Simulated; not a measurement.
Start from `C[SiH](S)[SeH]` and change one atom or group to get `C[SiH](S)CCl`.

PBE0-D4/def2-TZVP geometries, multiplicity 1. Each molecule was computed in one conformer, which needn't be the lowest.

Scalar relativity is left out up to krypton. Spin–orbit coupling is left out; it splits and shifts lone-pair levels of the heavy atoms by tenths of an eV.

| property | `C[SiH](S)[SeH]` |
| --- | --- |
| HOMO–LUMO gap (PBE/def2-TZVPP) / eV | 5.11 |
| HOMO energy (B3LYP/def2-TZVPP) / eV | -6.87 |
| size of the dipole moment (B3LYP/def2-TZVPP) / D | 2.17 |
| size of the dipole moment (ωB97M-V/def2-TZVPP) / D | 2.21 |
| LUMO energy (B3LYP/def2-TZVPP) / eV | -0.23 |
| HOMO energy (PBE0/def2-TZVPP) / eV | -7.11 |

Q: What does the change do to each property? (Best estimate.)

A: Computed: 
| property | `C[SiH](S)CCl` | shift |
| --- | --- | --- |
| HOMO–LUMO gap (PBE/def2-TZVPP) / eV | 5.28 | 0.17 |
| HOMO energy (B3LYP/def2-TZVPP) / eV | -7.13 | -0.26 |
| size of the dipole moment (B3LYP/def2-TZVPP) / D | 2.21 | 0.04 |
| size of the dipole moment (ωB97M-V/def2-TZVPP) / D | 2.21 | 0.00 |
| LUMO energy (B3LYP/def2-TZVPP) / eV | -0.12 | 0.11 |
| HOMO energy (PBE0/def2-TZVPP) / eV | -7.37 | -0.26 |

With PBE0 the HOMO falls by 0.26 eV and the LUMO rises by 0.11 eV, so the gap widens by about 0.37 eV. PBE moves the HOMO by -0.16 eV and ωB97M-V by -0.31 eV. Dipoles are sizes alone; their direction can turn.

B3LYP here is the variant with VWN-RPA as its local correlation; programs differ in this.

Positive LUMOs are unbound, so they and the gaps depend on the basis.

Wall-clock times of runs on species here (10 to 12 atoms): PBE0-D4/def2-TZVPP single point (2 runs), 3.8 to 4.2 s each; wB97M-V/def2-TZVPP single point (2 runs), 14 to 15 s each; PBE0-D4/def2-TZVP relaxation (2 runs), 32 to 40 s each. They ran on 4 threads of Arm Neoverse V1 or Arm Neoverse V2. The hosts were shared, and the program was a development build.
